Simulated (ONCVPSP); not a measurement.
# berkelium (Bk), ONCV: configuration errors across variants

| Quantity | Value |
| --- | --- |
| Element | berkelium (Bk) |
| Generator | ONCVPSP 4.0.1 |
| Type | optimised norm-conserving Vanderbilt (ONCV) |
| Functional | LDA (Perdew-Wang 92) |
| Relativity | scalar-relativistic |
| Frozen core | [Xe] 4f14 5d10 |
| Valence charge | 19 |
| Reference configuration | 5f9 6s2 6p6 7s2 |
| Partial waves | 6s+7s: rc 2.15 bohr, ncon 3, nbas 7, qcut 7 1/bohr, 2 projectors; 6p: rc 1.80 bohr, ncon 3, nbas 7, qcut 5.3 1/bohr, 2 projectors, debl 3.3 Ha; d scattering state at 0.07 Ha: rc 2.25 bohr, ncon 4, nbas 7, qcut 4.4 1/bohr, 2 projectors, debl 2.3 Ha; 5f: rc 1.20 bohr, ncon 4, nbas 9, qcut 13.4 1/bohr, 2 projectors, debl 1.4 Ha |
| Local potential | polynomial inside 1.00 bohr (lpopt 5, dvloc0 2 Ha) |
| Core correction | polynomial model core, fcfact 0.75 |

In the d channel the program set the typed energies aside and used 0.050, 2.350 Ha.

All-electron excitation energies from the reference (eV): (1) 5f9 6s2 6p6 7s1 6.783; (2) 5f9 6s2 6p6 7s0 19.220; (3) 5f8 6s2 6p6 7s0 44.075; (4) 5f9 6s2 6p5 7s2 28.798.

1 further variants failed, have other tests or too few solved ones, and are left out.

A true bound ghost makes a file unfit for plane-wave use even where its test errors are small: the radial tests pick states by their node count and pass the ghost by.

Errors AE − PS in meV (a dash: test not solved or not reliable):

```tsv
change	(1)	(2)	(3)	(4)	bound ghosts	GHOST(+) flags above zero
base	-5.1	-14	+5.8	-69	s, p	d
s: nproj 3	-5.1	-14	+5.6	-69	s, p	d
s: qcut 4.8; p: qcut 3.6; d: qcut 3; f: qcut 9.1	-4.9	-13	+22	-67	s, p	d
s: qcut 5	-4.9	-13	-3.8	-74	s, p	d
p: qcut 5.7	-5.1	-14	+0.9	-70	s, p	d
f: ncon 3, nbas 8	-5.1	-14	+7.3	-68	s, p	d
```

Problem. Give the same row for: local potential polynomial inside 1.00 bohr (lpopt 3, dvloc0 -1 Ha).

Solution. -5.2, -14, -7.9, -64; bound ghosts: s; GHOST(+) flags above zero: p, d.

Cost: 7 timed runs behind this took 7.3 to 8.1 s of wall time each (median 7.7 s), on one thread (processor not recorded).
